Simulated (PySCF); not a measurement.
Ga(F)3(NH3) (F3GaH3N), SMILES N.[F][Ga]([F])[F] (of its parts, which are bonded in the computed structure), neutral, multiplicity 1.

Coordinates come from a r2SCAN-D4/def2-SVP optimisation. The structure was generated by enumeration; whether it is a known compound was not checked.

Computed with IEF-PCM-PBE0/def2-SVP (PySCF).

The values are the electrostatic part of the solvation free energy, E(continuum) − E(gas) at the gas-phase geometry, in a cavity of scaled van der Waals radii (PySCF's table); cavitation and dispersion terms are not included. A continuum can't describe solvent molecules that bind to the metal. In vacuum the orbital gap is 9.63 eV. The dipole moment in vacuum is 6.53 D.

**Question.** Estimate the values in water (ε = 78.36), acetone (ε = 20.49), diethylether (ε = 4.24). (An estimate is asked for; the answer gives what the named calculation found.)

**Answer.** 
```tsv
solvent	ε	ΔG(elec) (kcal/mol)	dipole (D)	gap (eV)
water	78.36	-19.5	7.47	9.95
acetone	20.49	-18.5	7.42	9.97
diethylether	4.24	-13.9	7.20	10.04
```
